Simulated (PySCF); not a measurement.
Field gradients from PBE0/pcSseg-1 densities (PySCF, non-relativistic) at GFN2-xTB geometries, isolated species, one conformer each; χzz is the principal value of largest magnitude, with Q(17O) = −0.0256 b, Q(14N) = 0.02044 b, Q(35Cl) = −0.0817 b. Where η is near 1, a small change in the tensor can flip the sign of χzz. GFN2-xTB bond lengths can be off by several hundredths of an ångström, more for odd bonds, and the gradients follow them. The small basis limits the accuracy of the gradients.

Problem. These 17O couplings (χzz in MHz, η) are listed in rising order: (-11.69, 0.94); (-4.541, 0.61); (8.536, 0.13); (10.72, 0.41). Assign them to: O3 (anhydride carbonyl oxygen) in `[CH3:1][C:2](=[O:3])[O:4][C:5](=[O:6])[CH2:7][CH2:8][Cl:9]`; O2 (ether oxygen) in `[CH3:1][O:2][C@@H:3]([CH3:4])[C@@H:5]([CH3:6])[S:7](=[O:8])(=[O:9])[Cl:10]`; the phosphoryl oxygen of `CC1=C(F)[P@]1(=O)CCC#N`; O7 (carbonate carbonyl oxygen) in `[CH2:1]=[C:2]([Cl:3])[CH2:4][O:5][C:6](=[O:7])[O:8][CH3:9]`.

Solution. -11.69 MHz, η 0.94: O2 (ether oxygen) in `[CH3:1][O:2][C@@H:3]([CH3:4])[C@@H:5]([CH3:6])[S:7](=[O:8])(=[O:9])[Cl:10]`; -4.541 MHz, η 0.61: the phosphoryl oxygen of `CC1=C(F)[P@]1(=O)CCC#N`; 8.536 MHz, η 0.13: O7 (carbonate carbonyl oxygen) in `[CH2:1]=[C:2]([Cl:3])[CH2:4][O:5][C:6](=[O:7])[O:8][CH3:9]`; 10.72 MHz, η 0.41: O3 (anhydride carbonyl oxygen) in `[CH3:1][C:2](=[O:3])[O:4][C:5](=[O:6])[CH2:7][CH2:8][Cl:9]`.

Problem. These 14N couplings (χzz in MHz, η) are listed in rising order: (-5.390, 0.37); (-4.718, 0.08); (-3.414, 0.38); (-2.919, 0.25). Assign them to: the pyridine-type nitrogen of `C1=C[SiH2]C(c2ccncc2)=C1`; the pyrrole-type nitrogen of `Cn1ccc(C(F)(F)F)c1`; the pyrrole-type nitrogen of `FC(F)(F)Cn1cccc1`; the nitrile nitrogen of `C=C1C[C@](C#N)(C(F)F)C1=C`.

Solution. -5.390 MHz, η 0.37: the pyridine-type nitrogen of `C1=C[SiH2]C(c2ccncc2)=C1`; -4.718 MHz, η 0.08: the nitrile nitrogen of `C=C1C[C@](C#N)(C(F)F)C1=C`; -3.414 MHz, η 0.38: the pyrrole-type nitrogen of `FC(F)(F)Cn1cccc1`; -2.919 MHz, η 0.25: the pyrrole-type nitrogen of `Cn1ccc(C(F)(F)F)c1`.

Problem. These 35Cl couplings (χzz in MHz, η) are listed in rising order: (-73.80, 0.08); (-70.36, 0.11); (-63.65, 0.07); (-42.04, 0.04). Assign them to: the silicon-bound chlorine of `C=C=C(C)[Si@@H](Cl)[SiH2]C`; the vinyl chlorine of `C=C(Cl)[C@H]1C[SiH2]C[SiH2]1`; the vinyl chlorine of `C=C(Cl)COC(=O)OC`; the chlorine bonded to S of `CO[C@@H](C)[C@@H](C)S(=O)(=O)Cl`.

Solution. -73.80 MHz, η 0.08: the vinyl chlorine of `C=C(Cl)COC(=O)OC`; -70.36 MHz, η 0.11: the vinyl chlorine of `C=C(Cl)[C@H]1C[SiH2]C[SiH2]1`; -63.65 MHz, η 0.07: the chlorine bonded to S of `CO[C@@H](C)[C@@H](C)S(=O)(=O)Cl`; -42.04 MHz, η 0.04: the silicon-bound chlorine of `C=C=C(C)[Si@@H](Cl)[SiH2]C`.

All sites together:

| nucleus | site | Vzz (au) | η | χzz (MHz) |
| --- | --- | --- | --- | --- |
| 17O | O3 (anhydride carbonyl oxygen) in [CH3:1][C:2](=[O:3])[O:4][C:5](=[O:6])[CH2:7][CH2:8][Cl:9] | -1.782 | 0.41 | 10.72 |
| 17O | O2 (ether oxygen) in [CH3:1][O:2][C@@H:3]([CH3:4])[C@@H:5]([CH3:6])[S:7](=[O:8])(=[O:9])[Cl:10] | 1.943 | 0.94 | -11.69 |
| 17O | the phosphoryl oxygen of CC1=C(F)[P@]1(=O)CCC#N | 0.755 | 0.61 | -4.541 |
| 17O | O7 (carbonate carbonyl oxygen) in [CH2:1]=[C:2]([Cl:3])[CH2:4][O:5][C:6](=[O:7])[O:8][CH3:9] | -1.419 | 0.13 | 8.536 |
| 14N | the pyridine-type nitrogen of C1=C[SiH2]C(c2ccncc2)=C1 | -1.122 | 0.37 | -5.390 |
| 14N | the pyrrole-type nitrogen of Cn1ccc(C(F)(F)F)c1 | -0.608 | 0.25 | -2.919 |
| 14N | the pyrrole-type nitrogen of FC(F)(F)Cn1cccc1 | -0.711 | 0.38 | -3.414 |
| 14N | the nitrile nitrogen of C=C1C[C@](C#N)(C(F)F)C1=C | -0.982 | 0.08 | -4.718 |
| 35Cl | the silicon-bound chlorine of C=C=C(C)[Si@@H](Cl)[SiH2]C | 2.190 | 0.04 | -42.04 |
| 35Cl | the vinyl chlorine of C=C(Cl)[C@H]1C[SiH2]C[SiH2]1 | 3.665 | 0.11 | -70.36 |
| 35Cl | the vinyl chlorine of C=C(Cl)COC(=O)OC | 3.844 | 0.08 | -73.80 |
| 35Cl | the chlorine bonded to S of CO[C@@H](C)[C@@H](C)S(=O)(=O)Cl | 3.316 | 0.07 | -63.65 |

Cost: 10 timed runs behind this (PBE0/pcSseg-1 NMR shielding; inputs of 16 to 21 atoms) needed 33 s to 3.2 min of wall time each (median 49 s), on one thread of various Arm Neoverse and Intel Xeon processors (where recorded). Some hosts were shared, so the times are rough.
